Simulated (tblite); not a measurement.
Compound: C5H12Si.
Numbering: `[CH3:1]/[CH:2]=[C:3](/[CH3:4])[CH2:5][SiH3:6]` (hydrogens: H7, H8, H9 on C1; H10 on C2; H11, H12, H13 on C4; H14, H15 on C5; H16, H17, H18 on Si6)

Computed geometry: GFN2-xTB, gas phase.

Task: Give the optimised bond lengths and angles.

Result: 
```
                     bond  length (Å)
                    C1–C2       1.495
                    C2=C3       1.328
                    C3–C4       1.501
                    C3–C5       1.497
                   C5–Si6       1.908
      C1–H7, C1–H8, C1–H9       1.089
                   C2–H10       1.083
   C4–H11, C4–H12, C4–H13       1.089
           C5–H14, C5–H15       1.090
Si6–H16, Si6–H17, Si6–H18       1.464
```

Bonds in one row agree within 0.01 Å and their mean is given. A selection of angles:
```
      angle  degrees
   C2–C1–H7    110.1
   C2–C1–H9    112.2
   H7–C1–H8    107.4
   H7–C1–H9    108.7
   C1–C2–C3    127.2
  C1–C2–H10    114.1
  C3–C2–H10    118.6
   C2–C3–C4    121.1
   C2–C3–C5    124.5
   C4–C3–C5    114.4
  C3–C4–H11    110.3
  C3–C4–H13    111.4
 H11–C4–H12    107.7
 H12–C4–H13    108.8
  C3–C5–Si6    111.7
  C3–C5–H14    110.7
  C3–C5–H15    109.1
 Si6–C5–H14    109.4
 H14–C5–H15    106.8
 C5–Si6–H16    108.6
H16–Si6–H17    109.2
```

Torsions: C1–C2–C3–C4 179° (antiperiplanar); C2–C3–C5–Si6 88° (synclinal). The mirror-image conformer, all signs reversed, is as good.

The 4 C–C bonds span 1.328 Å (C2=C3, drawn double) to 1.501 Å (C3–C4, drawn single), a spread of 0.173 Å. Of the pairs four or more bonds apart, H9···H14 is among the closest relative to their van der Waals radii: 2.18 Å, 91 % of the sum of Bondi's values. Si6 (SiH3 silicon) is tetrahedral (angles from 108.6° to 110.1°).

Point group: C1 (no symmetry element, even within 0.4 Å). Its GFN2-xTB frequencies are all real (lowest 52 cm⁻¹). The numbers are those of one conformer. 2 starts were optimised and ended at 0.00 and 0.07 kcal/mol (GFN2-xTB); the lowest of these is shown.

Hardware: an Arm Neoverse N1 with one thread, shared host with 64 logical CPUs at a one-minute load of 58. Cost: 0.7 s of wall time. That covers the optimisation of the geometry.
